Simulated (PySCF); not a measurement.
The numbers are results of ωB97X-D3(BJ)/def2-TZVP // B3LYP-D3(BJ)/def2-SVP (PySCF), not measurements. Gas-phase values, no solvent. One relaxed conformer stands for a flexible species; it need not be the lowest. Delta-SCF ions had no search for a lower state. Excitations are Tamm–Dancoff values on a coarser integration grid. The basis has no diffuse functions, so Rydberg states are missing or too high.

Reference species (SMILES): `C=C(S)c1ccc([SiH3])cc1` (C–C–S–H torsion -11°, S–C–C–C torsion -38°) (neutral, multiplicity 1).

The HOMO–LUMO gap is 9.28 eV and the vertical ionisation energy (Delta-SCF) is 8.40 eV. The T1 excitation (TDA) is 3.40 eV.

Changed species: `C=Cc1cc(S)ccc1[SiH3]` (C–C–C–C torsion -23°, C–C–S–H torsion 2°).

**Question.** Give the shifts of the HOMO–LUMO gap, vertical ionisation energy (Delta-SCF) and T1 excitation (TDA).

**Answer.** the HOMO–LUMO gap falls by 0.17 eV, to 9.11 eV; the vertical ionisation energy (Delta-SCF) drops by 0.10 eV, to 8.30 eV; the T1 excitation (TDA) falls by 0.06 eV, to 3.34 eV.
